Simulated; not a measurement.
Cr12+, 12 electrons, occupied as [Ne] 3s2. Method: non-relativistic Kohn-Sham, LDA (Slater exchange, Perdew-Wang correlation), spin-polarised, spherical densities, point nucleus; computed with a radial shooting solver on a logarithmic mesh with Libxc functionals.

Radial electron density D(r) = 4 pi r^2 rho(r):

```
   r/bohr * D(r) (the largest magnitude, 30.3, reaches the edge; | marks zero)
 0.004593 |   *
 0.005138 |   *
 0.005747 |    *
 0.006428 |     *
  0.00719 |       *
 0.008042 |        *
 0.008995 |          *
  0.01006 |            *
  0.01125 |               *
  0.01269 |                  *
  0.01419 |                     *
  0.01587 |                        *
  0.01775 |                            *
  0.01986 |                               *
  0.02221 |                                   *
  0.02484 |                                       *
  0.02779 |                                           *
  0.03108 |                                              *
  0.03477 |                                                *
  0.03889 |                                                  *
  0.04349 |                                                   *
  0.04865 |                                                  *
  0.05441 |                                                 *
  0.06086 |                                               *
  0.06808 |                                            *
  0.07614 |                                         *
  0.08517 |                                       *
  0.09526 |                                     *
   0.1066 |                                     *
   0.1192 |                                       *
   0.1333 |                                          *
   0.1491 |                                              *
   0.1668 |                                                  *
   0.1865 |                                                     *
   0.2086 |                                                      *
   0.2334 |                                                     *
    0.261 |                                                *
    0.292 |                                          *
   0.3266 |                                 *
   0.3653 |                         *
   0.4086 |                  *
   0.4606 |            *
   0.5152 |         *
   0.5763 |       *
   0.6446 |      *
    0.721 |      *
   0.8064 |     *
    0.902 |    *
    1.009 |  *
    1.128 | *
    1.262 |*
    1.412 *
    1.579 *
    1.766 *
    1.976 *
     2.21 *
    2.472 *
```

D(r) has 2 maxima, at r = 0.0442, 0.209 bohr, and minima at 0.102 bohr, inside which lie 2.15 electrons.

Cost: the calculation behind this took 0.17 s of wall time on one thread (processor not recorded).
